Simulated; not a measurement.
Question: The mean radii <r> (bohr) of the occupied orbitals of an atom or ion are listed with their occupations. Method: scalar-relativistic Kohn-Sham, PBEsol, spin-polarised, spherical densities, finite nucleus; Fermi nuclear charge, rms radius of each element as measured or else 0.836 A^(1/3) + 0.57 fm; computed with a radial shooting solver on a logarithmic mesh with Libxc functionals.

orbital  occ.      <r>
1s down     1  0.01240
1s up       1  0.01240
2s up       1  0.05201
2s down     1  0.05200
2p up       3  0.04936
2p down     3  0.04936
3s up       1   0.1344
3s down     1   0.1344
3p up       3   0.1401
3p down     3   0.1401
3d up       5   0.1279
3d down     5   0.1278
4s up       1   0.2889
4s down     1   0.2890
4p up       3   0.3140
4p down     3   0.3140
4d up       5   0.3246
4d down     5   0.3245
4f up       7   0.3153
4f down     7   0.3152
5s up       1   0.5873
5s down     1   0.5863
5p up       3   0.6616
5p down     3   0.6604
5d up       5   0.7556
5d down     5   0.7547
6s up       1    1.195
6s down     1    1.201
6p up       3    1.394
6p down     3    1.405
5f up       4   0.9589

Name the element and its charge. Open shells, if any, are filled with parallel spins first.

Answer: Z = 98, californium, charge +8: Cf8+ in [Rn] 5f4. The 1s radius gives Z: for a bare nucleus <r> = (2 gamma + 1)/(2Z) with gamma = sqrt(1 - (Z/c)^2), 0.01223 bohr for Z = 98, and screening makes it slightly larger (0.01240 here). The occupations add up to 90, and the charge is Z minus that.

The calculation behind this took 0.29 s of wall time on one thread (processor not recorded).
